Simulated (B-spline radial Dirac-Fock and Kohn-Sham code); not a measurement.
# Atomic SCF run for Fr

ΔSCF core binding energies without Breit or QED terms, calculated with a radial B-spline solver.

Input (task.json):

```json
{"items": [{"Z": 87, "q": 0, "cfg": [[1, 0, 2], [2, 0, 2], [2, 1, 6], [3, 0, 2], [3, 1, 6], [3, 2, 10], [4, 0, 2], [4, 1, 6], [4, 2, 10], [4, 3, 14], [5, 0, 2], [5, 1, 6], [5, 2, 10], [6, 0, 2], [6, 1, 6], [7, 0, 1]], "A": 223, "rrms": 5.6951, "do": "settings", "holes": ["K", "L3", "M5"],
  "settings": [{"rel": "dirac", "method": "hf", "nuc": "fermi", "radius_factor": 1.0, "rmax": 45.0, "h": 0.3, "order": 8, "points": 10, "c_factor": 1.0, "maxit": 60, "damp": 0.8, "ndamp": 3, "tol": 1e-08}]}]}
```

Command: `python xray2_run.py task.json out`

Ground-state iterations:

```
iter   energy (Ha)        error
   1   -24306.76161637  2.77e+00
   2   -24307.75994729  1.64e-01
   3   -24307.86394265  1.08e-01
   4   -24307.90959440  7.41e-02
   5   -24307.93231346  5.03e-02
   6   -24307.94799682  6.56e-03
   7   -24307.94847954  8.02e-04
   8   -24307.94849577  1.70e-04
   9   -24307.94849741  2.05e-05
  10   -24307.94849742  2.68e-06
  11   -24307.94849742  1.93e-07
```

The ground state converged in 11 iterations, with total energy -24307.94850 Ha, virial ratio 1.84039 and highest orbital energy -3.61 eV. ΔSCF binding energies: K (1s) 101736.2 eV, L3 (2p3/2) 15079.6 eV, M5 (3d5/2) 3007.3 eV.
